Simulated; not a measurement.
`[SiH3]CBS` + CH₃SH → `CSBS` + `C[SiH3]`  (ligand exchange at a B–C bond)

Gas-phase electronic energies from the program, PBE0-D4/def2-TZVP geometries. CBS: MP2 limit from def2 TZ/QZ plus the TZ coupled-cluster correction, frozen cores. This one scheme is used for every species. Functionals use def2-TZVPP. Each species was taken in one conformer, which may not be the lowest.

| level | ΔE (kJ/mol) |
| --- | --- |
| revPBE | -72.0 |
| CAM-B3LYP | -65.4 |

(1) What does CCSD(T)/CBS give? (Best estimate.)

(2) What do rigid-rotor, harmonic-oscillator terms from PBE0-D4/def2-TZVP frequencies (298.15 K, 1 bar) make of the CCSD(T)/CBS value? (Best estimate.)

Largest T1 diagnostic among the species: 0.013.

Answers

(1) The program gave: -64.3 kJ/mol. The listed levels differ from it by -7.7, -1.1 kJ/mol.

(2) Computed: ΔZPE = +4.2 kJ/mol, ΔH = -59.7 kJ/mol, ΔS = -4 J/(mol·K), ΔG = -58.4 kJ/mol.

Leaving LDA and LC-ωPBE aside and taking each functional with its dispersion term where it has one, the values, not all of them listed here, spread over 7.6 kJ/mol, from r2SCAN-D4 to ωB97M-V. At CCSD(T), def2-SVP lies −3.3 kJ/mol from the extrapolated value and def2-TZVPP +0.7 kJ/mol. From BLYP to BHLYP (50 % exact exchange), in def2-TZVPP and without D4, ΔE moves by +5.3 kJ/mol.

CCSD(T)/CBS has its own doubt, a few kJ/mol and more with outer-core shells, so smaller differences from it don't rank the levels.

Wall times of runs on species here (6 to 11 atoms): CCSD(T)/def2-SVP single point (4 runs), 0.2 to 7 s each; r2SCAN-D4/def2-TZVPP single point (4 runs), 0.65 to 8 s each; wB97M-V/def2-TZVPP single point (4 runs), 1.1 to 19 s each; PBE0-D4/def2-TZVP vibrational analysis (4 runs), 7.5 s to 3.9 min each. They ran on 2 to 4 threads of various Arm Neoverse and Intel Xeon processors. The hosts were shared with other jobs. The program was a development build.
